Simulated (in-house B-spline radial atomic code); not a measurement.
RPA and G0W0 on HSE06: Rf3+

Configuration [Rn] 5f14 7s1, highest spin, mean-field start HSE06. Computed with a B-spline radial code for spherical atoms: all electrons, scalar-relativistic (spin-free one-electron X2C), finite nucleus, each spin shell either full or empty, empty states to l = 9 with an (l + 1/2)⁻⁴ tail; G0W0 by contour deformation at full frequency.

Without the two-electron picture change, the correlation of inner shells comes somewhat too large for so heavy an element.

RPA overbinds a lone outer s electron by self-correlation, and G0W0 tends to as well.

Command:
```bash
python run_gw.py task.json out
```
Settings (radii: box in bohr, nucleus in fm):
```
Z                        104
electrons                101
configuration            [Rn] 5f14 7s1
hamiltonian              x2c
method                   hse06
lmax                     9
rms_radius               5.95324
spin_polarised           True
box_radius               14.14
intervals                67
ion_configuration        [Rn] 5f14
```

Cost of the run: 37 s on 1 thread of Arm Neoverse N1, on a shared host.

Energies (hartree):

```tsv
term	value
mean-field total	-38526.12035
Hartree-Fock functional on these orbitals	-38515.25312
direct second order	-11.233
second-order exchange	2.7019
SOSEX correction	2.532
```

**Question.** What is the RPA correlation energy, and what remains with SOSEX?

**Answer.** RPA gives -9.7825 hartree (-2.64 eV per electron); RPA + SOSEX gives -7.2505, and the second-order doubles -8.5309 hartree (no singles). SOSEX takes back 26 % of the RPA value.

Quasi-particle levels (eV):

```json
{"level": "7s up", "occupied": "yes", "mean field": "-28.720", "Σx - vxc": "-1.94", "Σc": "?", "QP weight": "?", "G0W0": "?"}
{"level": "5f down", "occupied": "yes", "mean field": "-48.03", "Σx - vxc": "-8.18", "Σc": "1.72", "QP weight": "0.900", "G0W0": "-54.50"}
{"level": "5f up", "occupied": "yes", "mean field": "-48.09", "Σx - vxc": "-8.16", "Σc": "1.71", "QP weight": "0.899", "G0W0": "-54.55"}
{"level": "6p down", "occupied": "yes", "mean field": "-63.53", "Σx - vxc": "-6.14", "Σc": "-0.39", "QP weight": "0.884", "G0W0": "-70.06"}
{"level": "7s down", "occupied": "no", "mean field": "-26.398", "Σx - vxc": "4.76", "Σc": "-2.81", "QP weight": "0.704", "G0W0": "-24.448"}
```

G0W0 = mean field + (Σx - vxc) + Σc, with Σc (partial-wave tail included) taken at the quasi-particle energy. Only the outer levels were computed.

**Question.** Where does G0W0 put 7s up?

**Answer.** At -32.37 eV, with Σc = -1.70 eV and a quasi-particle weight of 0.949. The tabulated removal energy is 31.87 ± 0.04 eV (NIST, tabulated theory); the calculation leaves out spin-orbit coupling, Breit and QED terms, and what these don't explain is the method's own error.

**Question.** What does it cost to remove one electron (to [Rn] 5f14) by differences of total energies, each species on its own start (correlation terms add to the Hartree-Fock functional)?

**Answer.** HSE06 31.85 eV, Hartree-Fock functional 30.46 eV, + RPA 32.24 eV, + RPA + SOSEX 31.62 eV, + second order 32.79 eV. Tabulated: 31.87 ± 0.04 eV (NIST, tabulated theory); the calculation leaves out spin-orbit coupling, Breit and QED terms, and what these don't explain is the method's own error.
